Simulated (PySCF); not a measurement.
Level of theory: PBE0-D3(BJ)/def2-SVP geometry optimisation, gas phase (PySCF 2.14.0). One conformer each; commonest isotopes, rigid rotors.

Species:
1. `[CH2:1]=[N:2][C:3]1=[CH:4][CH:5]=[CH:6][CH2:7][C@H:8]1[O:9][CH3:10]` with C1–N2–C3–C4 50°, C7–C8–O9–C10 -165°, C3–C4–C5–C6 12°, C5–C6–C7–C8 -30°, C6–C7–C8–O9 -78°, N2–C3–C8–C7 156°
2. `[CH3:1][O:2][C:3](=[O:4])[c:5]1[cH:6][cH:7][cH:8][cH:9][n:10]1` with C1–O2–C3–O4 0°, O2–C3–C5–C6 179°
3. `[CH:1]1=[CH:2][S:3][CH:4]=[CH:5][S:6]1` with C1–C2–S3–C4 37°, C2–S3–C4–C5 -37°, C4–C5–S6–C1 37°, C2–C1–S6–C5 -37°
4. `[CH3:1][O:2][c:3]1[cH:4][cH:5][c:6]([CH2:7][NH2:8])[cH:9][cH:10]1` with C1–O2–C3–C4 180°, C5–C6–C7–N8 154°, C6–C7–N8–H 174° and -68°

Rotational constants (MHz) and dipole components (D):

```json
{"set": "P", "A": "3631", "B": "868.0", "C": "703.7", "μa": "1.60", "μb": "0.19", "μc": "0.05"}
{"set": "Q", "A": "3836", "B": "697.2", "C": "600.3", "μa": "0.65", "μb": "0.55", "μc": "0.55"}
{"set": "R", "A": "4283", "B": "2381", "C": "1636", "μa": "0.00", "μb": "0.00", "μc": "1.33"}
{"set": "S", "A": "1657", "B": "1355", "C": "880.7", "μa": "0.87", "μb": "1.17", "μc": "0.95"}
```

Which set belongs to which species?

P = 2, Q = 4, R = 3, S = 1.

- 1 (set S): mass 137.1 u, 10 heavy atoms, longest extent 7.2 Å, C1, asymmetric top, Ia, Ib, Ic = 305.1, 372.9, 573.9 u·Å².
- 2 (set P): mass 137.0 u, 10 heavy atoms, longest extent 7.9 Å, asymmetric top, Ia, Ib, Ic = 139.2, 582.2, 718.2 u·Å².
- 3 (set R): mass 116.0 u, 6 heavy atoms, longest extent 5.0 Å, C2v, asymmetric top, Ia, Ib, Ic = 118.0, 212.3, 308.9 u·Å².
- 4 (set Q): mass 137.1 u, 10 heavy atoms, longest extent 9.1 Å, C1, near-prolate asymmetric top, Ia, Ib, Ic = 131.7, 724.9, 841.8 u·Å².

Each constant is 505379 MHz·u·Å² over a principal moment. Point groups hold within 0.08 Å; constants that symmetry makes equal can differ a little in the computed geometry, and forbidden dipole components can keep a residue. No structure here is proved a minimum.

Timing: 4 timed runs behind this (PBE0-D3(BJ)/def2-SVP geometry optimisation; inputs of 10 to 21 atoms) took 21 s to 3.5 min of wall time each, on one thread of Arm Neoverse V1 (where recorded). Some hosts were shared with other jobs, which can slow a run.
